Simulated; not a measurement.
Polarisability of the lawrencium ion Lr5+, [Rn] 5f12, at imaginary frequency. Calculated with a radial shooting solver on a logarithmic mesh with Libxc functionals: scalar-relativistic Kohn-Sham, LB94 model potential, spin-polarised, spherical densities, finite nucleus; open shells are filled with parallel spins first (spin-orbit coupling, left out, can overturn this in heavy ions); Fermi nuclear charge, rms radius 5.95 fm (estimated from 0.836 A^(1/3) + 0.57 fm). Response by self-consistent Sternheimer equations with the Hartree and adiabatic LDA kernel, the relativistic mass of each level held fixed and spin-orbit coupling left out.

| w (hartree) | alpha1(iw) (bohr^3) |
|---|---|
| 0.00266 | 3.885 |
| 0.0143 | 3.885 |
| 0.0360 | 3.883 |
| 0.0697 | 3.879 |
| 0.118 | 3.867 |
| 0.186 | 3.841 |
| 0.280 | 3.787 |
| 0.413 | 3.682 |
| 0.605 | 3.483 |
| 0.892 | 3.135 |
| 1.35 | 2.586 |
| 2.12 | 1.859 |
| 3.59 | 1.093 |
| 6.94 | 0.4679 |
| 17.5 | 0.1112 |

Static values: alpha1 = 3.885 bohr^3 (0.5757 angstrom^3; uncoupled 7.653). C6 = 23.61, triple-dipole C9 = 64.54 atomic units. One-pole (London) frequency 4 C6 / (3 alpha1^2) = 2.086 hartree, against 3.057 for minus the highest occupied eigenvalue.

Timing: the calculation behind this took 2.4 s on one thread (processor not recorded).
